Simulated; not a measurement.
The numbers below are computed, except where a source is named.
Valence configurations of Bh (all share [Rn]). Level of theory: scalar-relativistic Kohn-Sham, PBE, spin-polarised, spherical densities, finite nucleus; open shells are filled with parallel spins first (spin-orbit coupling, left out, can overturn this in heavy ions); Fermi nuclear charge, rms radius 5.97 fm (estimated from 0.836 A^(1/3) + 0.57 fm) (a radial shooting solver on a logarithmic mesh with Libxc functionals). Order these by energy: 5f12 6d5 7s2 7p2; 5f13.5 6d5.5 7s2; 5f14 6d4.5 7s2 7p0.5; 5f14 6d4 7s2 7p1; 5f13 6d5 7s2 7p1; 5f14 6d5 7p2; 5f14 6d6 7s1; 5f14 6d5 7s2; 5f14 6d4.5 7p2.5; 5f12 6d6 7s2 7p1.

Answer. From the lowest, in eV above it: 5f14 6d5 7s2 0.000; 5f14 6d4.5 7s2 7p0.5 2.116; 5f14 6d6 7s1 3.166; 5f14 6d4 7s2 7p1 4.588; 5f14 6d5 7p2 11.519; 5f14 6d4.5 7p2.5 14.383; 5f13.5 6d5.5 7s2 16.985; 5f13 6d5 7s2 7p1 37.995; 5f12 6d6 7s2 7p1 78.587; 5f12 6d5 7s2 7p2 83.873. NIST lists [Rn] 5f14 6d5 7s2 as the ground configuration; this level of theory agrees among the configurations tried. The energies are those of spherical high-spin densities, not of single terms.

Time and hardware: 10 timed runs behind this took 0.31 to 0.4 s of wall time each (median 0.34 s), on one thread (processor not recorded).
